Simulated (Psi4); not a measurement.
CH$_{8}$BP (SMILES BC.P), singlet, at a GFN2-xTB geometry.

Psi4 was given this input:
```
memory 2 GB

molecule mol {
0 1
  B     0.335622    0.762235    0.624887
  H     0.320242    0.514529    1.792815
  H     1.344298    1.301727    0.282581
  C    -1.030640    1.447810    0.055806
  H    -1.167372    2.439839    0.480180
  H    -1.924245    0.873642    0.305939
  H    -1.019339    1.569249   -1.028578
  P     0.389087   -0.963774   -0.238529
  H     0.389795   -1.015851   -1.622699
  H    -0.673449   -1.833173   -0.054672
  H     1.399502   -1.891381   -0.036897
}

set basis def2-svp
set reference rhf
set freeze_core true

energy('qcisd(t)')
print_variables()
```

Give the number of basis functions at the level QCISD(T)/def2-SVP run with Psi4.

86

What MP2 correlation energy does QCISD(T)/def2-SVP give?

-0.3909 Eh

What is the computed nuclear repulsion energy (QCISD(T)/def2-SVP)?

108.0652 Eh

Predict the total energy from QCISD(T)/def2-SVP.

-408.221771 Ha
